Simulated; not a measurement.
Values are calculated unless marked as measured or tabulated.
All-electron atom: Cf75+ in [Ar] 3d5.

Level of theory: Dirac Kohn-Sham, PBE, spin-unpolarised, spherical densities, finite nucleus; open shells fill j = l - 1/2 first; Fermi nuclear charge, rms radius 5.84 fm (estimated from 0.836 A^(1/3) + 0.57 fm) (a radial shooting solver on a logarithmic mesh with Libxc functionals).

Energy parts (Ry):
part                        energy
total                  -53506.8681
kinetic                 70716.5374
electron-nucleus      -129677.3706
Hartree                  6073.8913
exchange-correlation     -619.9262

Orbitals (lengths in bohr, moments of r in powers of bohr; <r^-3> diverges for s and p1/2; r(90%) holds 90 % of the orbital's charge):
orbital  occ.  eigenvalue (Ry)  <1/r>  r(90%)       <r^4>  <r^-3>
1s1/2       2        -10373.83  137.8  0.0231   1.390e-07       -
2s1/2       2        -2333.090  35.55  0.0810  0.00001782       -
2p1/2       2        -2275.274  35.55  0.0696   9.918e-06       -
2p3/2       4        -1884.414  24.66  0.0840  0.00002076   45120
3s1/2       2        -882.6003  13.39   0.190   0.0005480       -
3p1/2       2        -858.5028  13.31   0.181   0.0004485       -
3p3/2       4        -758.1998  10.37   0.205   0.0007336   12790
3d3/2       4        -724.2553  10.23   0.180   0.0004292    2320
3d5/2       1        -703.8083  9.679   0.186   0.0004919    1721
4s1/2       0        -453.6148  6.679   0.353    0.006784       -
4p1/2       0        -443.0345  6.623   0.347    0.006290       -
4p3/2       0        -405.2714  5.529   0.379    0.008985    5040

The highest occupied level is 3d5/2 at -9575.8 eV. For comparison, the ionisation energy in NIST's Atomic Spectra Database is 9660 eV (theoretical). In exact Kohn-Sham theory the highest level is minus the ionisation energy, but local and semilocal functionals leave it too shallow, through self-interaction and a potential that decays too fast; potentials with the right tail come closer. The density falls to 0.001 e/bohr^3 at r = 0.45 bohr. Summed over all electrons, <r^2> = 0.2644 bohr^2, which gives a Langevin (diamagnetic) susceptibility term of -0.209 x 10^-6 cm^3/mol. The electron density at the nucleus is 1.018e+07 e/bohr^3.

Beside tabulated values, note that spin-unpolarised runs miss the spin-polarisation part of the exchange energy of open shells.

Timing: the run behind this took 0.06 s of wall time on one thread (processor not recorded).
